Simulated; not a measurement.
Reactions of C₂H₄O₂, SMILES `COC=O`.

Calculated with an electronic-structure code (gas phase, PBE0-D4/def2-TZVP geometries, no zero-point term in ΔE). CBS: MP2 limit from def2 TZ/QZ plus the TZ coupled-cluster correction, frozen cores. This one scheme is used for every species, atoms too. DFT in def2-TZVPP. B3LYP here is the variant with VWN-RPA as its local correlation; programs differ in this. Open shells (•) are unrestricted, without spin–orbit coupling. Spin–orbit coupling would lower the free atoms: a little for C, F, O. Each species was taken in one conformer, which may not be the lowest.

| reaction | B2PLYP (eV) | ωB97M-V (eV) | r2SCAN-D4 (eV) | B3LYP-D4 (eV) | CCSD(T)/CBS(def2) (eV) |
| --- | --- | --- | --- | --- | --- |
| `COC=O` + `N[SiH]([SiH3])S` → `CS[SiH](N)[SiH3]` + `O=CO` | -0.28 | -0.33 | -0.32 | -0.31 | -0.33 |
| `COC=O` → 2 C• + 4 H• + 2 O• | 33.82 | 34.18 | 34.25 | 34.08 | 34.06 |
| `COC=O` → `[CH2]` (triplet) + `O=CO` | 4.02 | 4.11 | 3.87 | 4.05 | 4.08 |
| `COC=O` → `O=CCO` | 0.51 | 0.47 | 0.53 | 0.51 | 0.44 |
| `COC=O` + F• → `CO[C]=O`• + H–F | -1.51 | -1.43 | -1.56 | -1.50 | -1.55 |
| `COC=O` → acetic acid | -0.71 | -0.75 | -0.75 | -0.70 | -0.74 |
| `COC=O` → `C=C(O)O` | 0.51 | 0.41 | 0.44 | 0.48 | 0.41 |
| `COC=O` + `[SiH3]`• → `CO[C]=O`• + SiH₄ | 0.37 | 0.38 | 0.41 | 0.36 | 0.41 |
| `COC=O` + `S=CS` → `O=CSC=S` + CH₃OH | 0.56 | 0.58 | 0.55 | 0.54 | 0.51 |
| `COC=O` → `CO[C]=O`• + H• | 4.49 | 4.60 | 4.40 | 4.50 | 4.63 |

Largest T1 diagnostic: 0.020, for `CO[C]=O`•.

Wall-clock times of runs on species here (2 to 14 atoms): PBE0-D4/def2-TZVPP single point (15 runs), 0.15 to 6 s each on 2 to 4 threads, plus one NVIDIA H100 GPU for one of the runs; PBE0-D4/def2-TZVP vibrational analysis (14 runs), 1.2 s to 2.5 min each on 2 to 4 threads. They ran on various AMD EPYC, Arm Neoverse and Intel Xeon processors (where recorded). Some hosts and some GPUs were shared with other jobs. The program was a development build.
